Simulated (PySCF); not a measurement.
Several orderings of computed values.

Species are written as SMILES; each is one conformer at its optimised geometry, gas phase, non-relativistic unless stated. Electronic properties by PySCF.

The conformers computed, where there is a choice (atom-mapped SMILES and torsion angles):
- `[CH3:1][CH2:2][CH2:3][P:4]([CH2:5][CH3:6])[CH2:7][CH3:8]`: C1–C2–C3–P4 -176°, C2–C3–P4–C5 -178°, C3–P4–C5–C6 -79°, C3–P4–C7–C8 -178°
- `[CH2:1]=[P:2]([CH3:3])([CH3:4])[C@H:5]([CH3:6])[CH2:7][CH3:8]`: C1–P2–C5–C6 64°, P2–C5–C7–C8 -171°
- `[CH2:1]=[CH:2][P:3]([CH3:4])([CH3:5])([CH3:6])[CH2:7][CH3:8]`: C1–C2–P3–C4 -25°, C2–P3–C7–C8 177°
- `[SiH3:1][CH2:2][SiH2:3][O:4][SiH2:5][O:6][SiH3:7]`: Si1–C2–Si3–O4 54°, C2–Si3–O4–Si5 -156°, Si3–O4–Si5–O6 -15°, O4–Si5–O6–Si7 -7°
- `[CH2:1]=[CH:2][CH2:3][C:4]1([CH3:5])[CH2:6][CH2:7]1`: C1–C2–C3–C4 122°, C2–C3–C4–C5 -65°
- `[CH3:1][CH2:2][Si:3]1([CH2:4][SiH3:5])[CH2:6][S:7][CH2:8]1`: C1–C2–Si3–C4 50°, C2–Si3–C4–Si5 58°
- `[CH3:1][C:2]([CH3:3])=[CH:4][SiH2:5][C@@H:6]([Cl:7])[CH2:8][Cl:9]`: C2–C4–Si5–C6 -93°, C4–Si5–C6–Cl7 -61°, Si5–C6–C8–Cl9 65°
- `[F:1][CH:2]([F:3])[C:4]1[CH2:5][CH2:6]1`: F1–C2–C4–C5 29°
- `[CH2:1]=[CH:2][CH2:3][CH:4]1[CH2:5][CH2:6][CH2:7]1`: C1–C2–C3–C4 -120°, C2–C3–C4–C5 176°
- `[CH3:1][NH:2][C:3](=[O:4])/[CH:5]=[CH:6]\[Cl:7]`: C1–N2–C3–O4 1°, N2–C3–C5–C6 -5°

The conformers of `CS[SiH2][C@H]1CC[SiH2]C1`, `CC[C@H](C[SiH3])OC(=O)OC` and `CC[C@@H]1CCS(=O)(=O)[C@@H]1F` aren't listed.

(1) Rank by dipole moment, highest first (PBE0/pcSseg-1 at GFN2-xTB geometries).
A. `[SiH3]C[SiH2]O[SiH2]O[SiH3]`
B. `C=P(C)(C)[C@H](C)CC`
C. `CCCP(CC)CC`
D. `C=CP(C)(C)(C)CC`

(2) Rank by smallest rotational constant, highest first (GFN2-xTB).
A. `FC(F)[C]1CC1` [radical]
B. `CC[Si]1(C[SiH3])CSC1`
C. `[SiH3]C[SiH2]O[SiH2]O[SiH3]`
D. `C=CCC1CCC1`
E. `CC(C)=C[SiH2][C@@H](Cl)CCl`
F. `C=CCC1(C)CC1`

(3) By how much do the two ends of that ranking differ?

(4) Rank by HOMO–LUMO gap, lowest first (PBE0/pcSseg-1 at GFN2-xTB geometries).
A. `CS[SiH2][C@H]1CC[SiH2]C1`
B. `CCCP(CC)CC`
C. `[SiH3]C[SiH2]O[SiH2]O[SiH3]`
D. `CNC(=O)/C=C\Cl`
E. `CC[Si]1(C[SiH3])CSC1`
F. `CC[C@H](C[SiH3])OC(=O)OC`

(5) By how much do the two ends of that ranking differ?

(6) Rank by HOMO energy, highest first (PBE0/pcSseg-1 at GFN2-xTB geometries).
A. `[SiH3]C[SiH2]O[SiH2]O[SiH3]`
B. `CS[SiH2][C@H]1CC[SiH2]C1`
C. `CC[Si]1(C[SiH3])CSC1`
D. `C=P(C)(C)[C@H](C)CC`
E. `CCCP(CC)CC`
F. `C=CP(C)(C)(C)CC`
G. `C=CCC1(C)CC1`
H. `CC[C@@H]1CCS(=O)(=O)[C@@H]1F`

(7) Give the two extremes of that set in hartree.

Answers

(1) B (3.19 D), C (1.19 D), A (1.03 D), D (0.38 D).

(2) A (2.258 GHz), F (1.512 GHz), D (1.312 GHz), B (0.600 GHz), E (0.513 GHz), C (0.455 GHz).

(3) By 1.803 GHz, between `FC(F)[C]1CC1` [doublet state] and `[SiH3]C[SiH2]O[SiH2]O[SiH3]`.

(4) D (6.03 eV), E (6.18 eV), A (6.97 eV), B (7.63 eV), C (8.49 eV), F (9.43 eV).

(5) By 3.40 eV, between `CC[C@H](C[SiH3])OC(=O)OC` and `CNC(=O)/C=C\Cl`.

(6) D (-5.10 eV), F (-5.58 eV), C (-6.11 eV), E (-6.43 eV), B (-6.66 eV), G (-7.41 eV), H (-8.10 eV), A (-8.34 eV).

(7) `[SiH3]C[SiH2]O[SiH2]O[SiH3]`: -0.306 Eh; `C=P(C)(C)[C@H](C)CC`: -0.187 Eh.

Cost: 13 timed runs behind this (inputs of 11 to 25 atoms) needed 18 s to 2.4 min of wall time each (median 68 s), on one thread of various Arm Neoverse and Intel Xeon processors (where recorded). Some hosts were shared with other jobs.
